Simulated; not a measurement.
Values are calculated unless marked as measured or tabulated.
All-electron atom: the neon ion Ne2+ in [He] 2s2 2p4.

Code: a radial shooting solver on a logarithmic mesh with Libxc functionals. Model: scalar-relativistic Kohn-Sham, TASK exchange with Perdew-Wang LDA correlation, spin-polarised, spherical densities, finite nucleus; open shells are filled with parallel spins first; meta-GGA in the generalised Kohn-Sham scheme; Fermi nuclear charge, rms radius 3.0055 fm.

Energy parts (eV):
part                     energy
total                 -3449.346
kinetic                3445.753
electron-nucleus      -7982.869
Hartree                1395.635
exchange-correlation   -307.865

Orbitals (lengths in bohr, moments of r in powers of bohr):
| orbital | occ. | eigenvalue (eV) | <r^2> |
|---|---|---|---|
| 1s up | 1 | -891.4076 | 0.03395 |
| 1s down | 1 | -888.5953 | 0.03347 |
| 2s up | 1 | -83.7372 | 0.8058 |
| 2s down | 1 | -77.9268 | 0.8470 |
| 2p up | 3 | -59.0792 | 0.7875 |
| 2p down | 1 | -51.5318 | 0.8827 |

The highest occupied level is 2p down at -51.532 eV. Summed over all electrons, <r^2> = 4.965 bohr^2, which gives a Langevin (diamagnetic) susceptibility term of -3.93 x 10^-6 cm^3/mol. The electron density at the nucleus is 652.8 e/bohr^3 (large components only). For comparison, the ionisation energy in NIST's Atomic Spectra Database is 63.423 eV (measured). In exact Kohn-Sham theory the highest level is minus the ionisation energy, but local and semilocal functionals leave it too shallow, through self-interaction and a potential that decays too fast; potentials with the right tail come closer. Spin moment in Bohr magnetons: 2. The density falls to 0.001 e/bohr^3 at r = 2.34 bohr. The spin density at the nucleus is -0.640 e/bohr^3 (1s -2.433, 2s 1.793).

The calculation behind this took 0.81 s of wall time on one thread of Intel Xeon Platinum 8488C. The host was shared with other jobs, which can slow a run.
